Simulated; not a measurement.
Reaction (formal exchange of groups at a Ga–C bond): `OC[CH2][GaH2]` + `[SiH3][SiH3]` → `[SiH3][SiH2][GaH2]` + `CCO`

Gas-phase electronic energies from the program, PBE0-D4/def2-TZVP geometries. CCSD(T)/CBS adds triple-zeta CCSD(T) − MP2 to the extrapolated MP2 energy (def2 sets, frozen cores). DFT in def2-TZVPP. B3LYP here is the variant with VWN-RPA as its local correlation; programs differ in this. For Ga outer-core shells are correlated without core-valence functions, which leaves a few kJ/mol of doubt a bond. Scalar relativity is left out up to krypton. One conformer a species, not always the lowest. Close contacts that the SMILES don't draw, and that count in the energies: Ga···O 2.21 Å in `OC[CH2][GaH2]`.

`OC[CH2][GaH2]`:

Z-matrix (Å, degrees):
```
C
C 1 1.510
O 1 1.461 2 104.3
H 1 1.094 2 115.4 3 -118.1
H 1 1.093 2 111.4 3 117.0
Ga 2 2.013 1 94.7 3 -21.9
H 2 1.090 1 112.3 3 -142.0
H 2 1.090 1 112.3 3 94.8
H 3 0.961 1 111.7 2 153.0
H 6 1.571 2 121.6 1 111.7
H 6 1.579 2 117.5 1 -78.0
```

`[SiH3][SiH3]`:

```xyz
8

Si    1.020   -0.548   -0.164
Si   -1.020    0.548    0.164
H     2.120    0.442   -0.312
H     1.325   -1.427    0.997
H     0.964   -1.385   -1.392
H    -1.323    1.430   -0.996
H    -0.965    1.382    1.394
H    -2.120   -0.442    0.309
```

`[SiH3][SiH2][GaH2]`:

```xyz
10

Si   -0.862    0.134   -1.531
Si   -0.608   -0.100    0.785
Ga    1.738   -0.085    1.321
H    -2.296    0.127   -1.930
H    -0.169   -0.981   -2.232
H    -0.251    1.414   -1.982
H    -1.339    1.021    1.443
H    -1.262   -1.377    1.190
H     2.481    1.266    1.629
H     2.568   -1.420    1.308
```

`CCO`:

Z-matrix (Å, degrees):
```
C
C 1 1.513
H 1 1.092 2 110.6
H 1 1.093 2 110.8 3 120.4
H 1 1.095 2 111.1 3 -120.1
O 2 1.413 1 112.9 3 56.8
H 2 1.099 1 110.2 3 -178.8
H 2 1.093 1 110.3 3 -60.9
H 6 0.961 2 108.2 1 58.8
```

CCSD(T)/CBS gives -9.7 kJ/mol.

Question: Another level gave -8.8 kJ/mol. Which?
A. ωB97M-V/def2-TZVPP
B. PBE-QIDH/def2-TZVPP
C. B3LYP-D4/def2-TZVPP
D. revPBE-D4/def2-TZVPP

Answer: A. ωB97M-V -8.8, B3LYP-D4 -19.6, PBE-QIDH -13.2, revPBE-D4 -24.5 kJ/mol.

Largest T1 diagnostic among the species: 0.014.

From BLYP to BHLYP (50 % exact exchange), in def2-TZVPP and without D4, ΔE moves by +8.0 kJ/mol. In def2-TZVPP, CCSD(T) changes the Hartree–Fock value by +11.4 kJ/mol (the triples alone add +1.7 kJ/mol) and MP2 changes it by +16.6 kJ/mol. At CCSD(T), def2-SVP lies +5.0 kJ/mol from the extrapolated value and def2-TZVPP +2.9 kJ/mol.

CCSD(T)/CBS has its own doubt, a few kJ/mol and more with outer-core shells, so smaller differences from it don't rank the levels.

Wall times of runs on species here (8 to 11 atoms): revPBE-D4/def2-TZVPP single point (4 runs), 1.1 to 3.1 s each; PBE0-D4/def2-TZVPP single point (4 runs), 1.5 to 4.9 s each; CCSD(T)/def2-SVP single point (4 runs), 0.6 to 5.5 s each; B97M-V/def2-TZVPP single point (4 runs), 4.1 to 14 s each; PBE0-D4/def2-TZVP relaxation (4 runs), 6 to 63 s each; PBE0-D4/def2-TZVP vibrational analysis (4 runs), 20 s to 3.1 min each. They ran on 2 to 4 threads of Arm Neoverse V2 or Intel Xeon Platinum 8488C (where recorded). Some hosts were shared, so the times are rough. The program was a development build.
